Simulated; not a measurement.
Steps of a relaxation of CH$_{5}$NOSeSi (`N[SiH2]C(=O)[SeH]`) with RKS PBE0-D4/def2-TZVP.

```sh
$ dft run in.yaml --threads 4 --pin off --events-out ev --progress --plain --max-ram 10444MiB
```

```yaml
crystal:
  periodic: [false, false, false]
  atoms:
    - {symbol: N, position_ang: [-1.923876, -0.336349, 0.261884]}
    - {symbol: Si, position_ang: [-0.251994, -0.005157, 0.580210]}
    - {symbol: C, position_ang: [0.923940, -0.195797, -0.964014]}
    - {symbol: O, position_ang: [0.621984, -0.809524, -1.961588]}
    - {symbol: Se, position_ang: [2.750612, 0.624136, -0.797115]}
    - {symbol: H, position_ang: [-2.194745, -1.298827, 0.041653]}
    - {symbol: H, position_ang: [-2.440146, 0.314213, -0.337021]}
    - {symbol: H, position_ang: [0.258079, -0.998123, 1.586449]}
    - {symbol: H, position_ang: [-0.103211, 1.406037, 1.074654]}
    - {symbol: H, position_ang: [2.442457, 1.248192, 0.517987]}
basis:
  gaussian: {orbitals: def2-TZVP}
hamiltonian: {xc: pbe0, dispersion: d4}
relax: {f_tol: 0.005, max_steps: 150}
```

Positions (Å) and forces (eV/Å) along the path, 14 of 19 steps:

```xyz
10
step=1 energy=-77869.2991 eV
N    -1.924   -0.336    0.262    0.208   -0.034   -0.409
Si   -0.252   -0.005    0.580   -0.391   -0.083    0.036
C     0.924   -0.196   -0.964   -0.175   -0.528   -0.859
O     0.622   -0.810   -1.962    0.446    0.783    1.186
Se    2.751    0.624   -0.797   -0.565   -0.076    0.256
H    -2.195   -1.299    0.042    0.192    0.604    0.139
H    -2.440    0.314   -0.337    0.328   -0.412    0.381
H     0.258   -0.998    1.586   -0.091    0.238   -0.254
H    -0.103    1.406    1.075   -0.023   -0.330   -0.147
H     2.442    1.248    0.518    0.071   -0.162   -0.329
10
step=2 energy=-77869.3508 eV
N    -1.909   -0.334    0.259    0.252    0.017   -0.123
Si   -0.251   -0.005    0.584   -0.252   -0.070   -0.058
C     0.916   -0.196   -0.951    0.023    0.023   -0.075
O     0.621   -0.788   -1.946    0.018    0.039    0.105
Se    2.719    0.612   -0.790   -0.160   -0.031    0.079
H    -2.173   -1.287    0.040    0.039    0.145    0.058
H    -2.417    0.308   -0.336    0.069   -0.093    0.118
H     0.264   -0.986    1.575   -0.025    0.068   -0.040
H    -0.100    1.397    1.057   -0.006   -0.080   -0.023
H     2.413    1.228    0.512    0.043   -0.017   -0.040
10
step=3 energy=-77869.3552 eV
N    -1.898   -0.336    0.256    0.103    0.012   -0.040
Si   -0.252   -0.003    0.574   -0.102    0.018   -0.039
C     0.906   -0.187   -0.961    0.046   -0.032    0.208
O     0.622   -0.797   -1.946   -0.018    0.007   -0.120
Se    2.703    0.607   -0.779    0.036   -0.006   -0.070
H    -2.163   -1.285    0.041   -0.028   -0.021    0.018
H    -2.417    0.308   -0.322   -0.030    0.008    0.016
H     0.266   -0.973    1.566    0.027   -0.012    0.003
H    -0.103    1.393    1.047    0.002    0.025    0.010
H     2.420    1.221    0.526   -0.036    0.000    0.014
10
step=5 energy=-77869.3578 eV
N    -1.894   -0.339    0.249    0.030   -0.004   -0.038
Si   -0.254    0.000    0.571    0.001   -0.010    0.013
C     0.913   -0.191   -0.954    0.000    0.019   -0.023
O     0.621   -0.778   -1.954   -0.005   -0.007    0.003
Se    2.710    0.601   -0.778    0.008   -0.003    0.004
H    -2.166   -1.290    0.053   -0.020    0.001    0.011
H    -2.425    0.303   -0.319   -0.021   -0.003    0.013
H     0.269   -0.965    1.568    0.006   -0.003    0.011
H    -0.108    1.398    1.040   -0.002    0.014   -0.002
H     2.418    1.209    0.528    0.003   -0.003    0.007
10
step=6 energy=-77869.3579 eV
N    -1.896   -0.345    0.248    0.100    0.021    0.012
Si   -0.256    0.004    0.561    0.036   -0.021   -0.060
C     0.924   -0.186   -0.966   -0.153    0.061    0.172
O     0.631   -0.762   -1.969    0.003   -0.057   -0.101
Se    2.719    0.594   -0.769    0.076    0.012   -0.016
H    -2.177   -1.295    0.074   -0.022   -0.069   -0.002
H    -2.443    0.293   -0.305   -0.045    0.048   -0.031
H     0.273   -0.949    1.565    0.013   -0.019    0.018
H    -0.118    1.405    1.021    0.002    0.031   -0.003
H     2.426    1.189    0.543   -0.010   -0.006    0.011
10
step=8 energy=-77869.3599 eV
N    -1.890   -0.357    0.243    0.019    0.010    0.005
Si   -0.257    0.016    0.553   -0.004    0.000    0.023
C     0.914   -0.173   -0.970   -0.029   -0.020   -0.031
O     0.619   -0.731   -1.984    0.019    0.018    0.018
Se    2.726    0.576   -0.757    0.013   -0.001   -0.005
H    -2.169   -1.312    0.088   -0.002   -0.005   -0.002
H    -2.456    0.277   -0.298   -0.009   -0.003   -0.005
H     0.290   -0.920    1.566   -0.001    0.008   -0.004
H    -0.134    1.427    0.993   -0.004   -0.003   -0.002
H     2.439    1.146    0.568   -0.001   -0.003    0.004
10
step=9 energy=-77869.3606 eV
N    -1.886   -0.380    0.248    0.035    0.022    0.024
Si   -0.261    0.043    0.535   -0.046   -0.017    0.058
C     0.904   -0.148   -0.988    0.011   -0.043   -0.131
O     0.599   -0.656   -2.027    0.061    0.070    0.128
Se    2.744    0.533   -0.728   -0.039   -0.015   -0.017
H    -2.152   -1.343    0.127    0.010    0.006   -0.005
H    -2.479    0.231   -0.290   -0.011   -0.007   -0.012
H     0.320   -0.850    1.570   -0.013    0.024   -0.023
H    -0.173    1.470    0.935   -0.003   -0.026   -0.010
H     2.467    1.049    0.622   -0.005   -0.014   -0.013
10
step=10 energy=-77869.3611 eV
N    -1.886   -0.379    0.249    0.025    0.016    0.019
Si   -0.262    0.045    0.537   -0.028   -0.012    0.032
C     0.904   -0.146   -0.988    0.015   -0.032   -0.100
O     0.599   -0.652   -2.026    0.029    0.045    0.087
Se    2.744    0.532   -0.731   -0.031   -0.008   -0.003
H    -2.148   -1.344    0.126    0.005   -0.006   -0.004
H    -2.478    0.228   -0.293   -0.015    0.002   -0.013
H     0.319   -0.846    1.572   -0.005    0.012   -0.010
H    -0.176    1.471    0.936    0.000   -0.011   -0.006
H     2.466    1.041    0.621    0.006   -0.005   -0.002
10
step=11 energy=-77869.3614 eV
N    -1.886   -0.381    0.252   -0.008   -0.005    0.002
Si   -0.264    0.050    0.538    0.012    0.009   -0.009
C     0.902   -0.141   -0.989   -0.010    0.002    0.011
O     0.593   -0.640   -2.029    0.005    0.003   -0.009
Se    2.740    0.534   -0.734    0.004   -0.005    0.000
H    -2.139   -1.349    0.132    0.000   -0.002    0.001
H    -2.478    0.216   -0.302    0.001   -0.001    0.000
H     0.321   -0.831    1.577   -0.003   -0.001    0.005
H    -0.181    1.479    0.927   -0.003   -0.001    0.003
H     2.476    1.012    0.632    0.001    0.000   -0.004
10
step=12 energy=-77869.3618 eV
N    -1.885   -0.392    0.258   -0.004   -0.002   -0.009
Si   -0.268    0.066    0.532   -0.003    0.005   -0.010
C     0.897   -0.124   -0.997    0.009   -0.018    0.001
O     0.581   -0.597   -2.047   -0.001    0.016    0.012
Se    2.748    0.509   -0.725   -0.017    0.004    0.020
H    -2.123   -1.365    0.149    0.003    0.007    0.003
H    -2.486    0.188   -0.307    0.008   -0.006    0.008
H     0.331   -0.792    1.583    0.000   -0.001   -0.003
H    -0.204    1.501    0.903   -0.002    0.000   -0.001
H     2.492    0.956    0.653    0.007   -0.005   -0.021
10
step=15 energy=-77869.3620 eV
N    -1.884   -0.403    0.262    0.002   -0.003   -0.013
Si   -0.272    0.082    0.528   -0.012   -0.005    0.001
C     0.892   -0.109   -1.000    0.000   -0.003   -0.023
O     0.566   -0.552   -2.061    0.007    0.009    0.027
Se    2.754    0.485   -0.719   -0.007    0.001    0.007
H    -2.106   -1.381    0.168    0.002    0.013    0.004
H    -2.491    0.159   -0.315    0.009   -0.007    0.010
H     0.339   -0.754    1.590   -0.001    0.003   -0.002
H    -0.228    1.522    0.879    0.000   -0.003   -0.002
H     2.513    0.900    0.672    0.000   -0.004   -0.009
10
step=17 energy=-77869.3620 eV
N    -1.882   -0.408    0.262    0.008   -0.002   -0.003
Si   -0.274    0.089    0.525   -0.008   -0.001    0.005
C     0.890   -0.102   -1.002   -0.001    0.002   -0.007
O     0.561   -0.532   -2.067    0.002   -0.001    0.003
Se    2.756    0.477   -0.717   -0.001    0.000    0.003
H    -2.099   -1.388    0.177   -0.001    0.005    0.001
H    -2.493    0.146   -0.317    0.001   -0.002    0.003
H     0.342   -0.736    1.593   -0.001    0.001   -0.002
H    -0.239    1.532    0.867    0.000   -0.002   -0.001
H     2.520    0.870    0.681    0.001    0.000   -0.001
10
step=18 energy=-77869.3620 eV
N    -1.881   -0.410    0.262    0.007    0.000    0.001
Si   -0.275    0.091    0.524   -0.004    0.003    0.002
C     0.890   -0.099   -1.004   -0.003   -0.008    0.002
O     0.560   -0.526   -2.069    0.003    0.004    0.000
Se    2.757    0.474   -0.715    0.002    0.001   -0.002
H    -2.097   -1.390    0.180   -0.002    0.001   -0.001
H    -2.494    0.142   -0.317   -0.002    0.000    0.000
H     0.343   -0.731    1.593    0.000    0.000   -0.001
H    -0.243    1.535    0.864    0.000   -0.001    0.000
H     2.523    0.862    0.684   -0.001    0.000   -0.001
10
step=19 energy=-77869.3620 eV
N    -1.881   -0.409    0.262    0.004    0.000    0.002
Si   -0.275    0.091    0.524    0.000    0.001    0.000
C     0.890   -0.100   -1.003   -0.003   -0.001    0.001
O     0.560   -0.527   -2.069    0.001    0.000   -0.001
Se    2.757    0.475   -0.715    0.001    0.000    0.000
H    -2.098   -1.390    0.180   -0.002   -0.001   -0.001
H    -2.494    0.143   -0.316   -0.002    0.000   -0.001
H     0.343   -0.732    1.593    0.000    0.000    0.000
H    -0.242    1.534    0.864    0.000    0.000    0.000
H     2.522    0.863    0.684    0.000    0.000    0.000
```

It took 65 s on 4 threads of an Intel Xeon Platinum 8488C on a shared host, with 0.65 GiB of host memory at the peak.
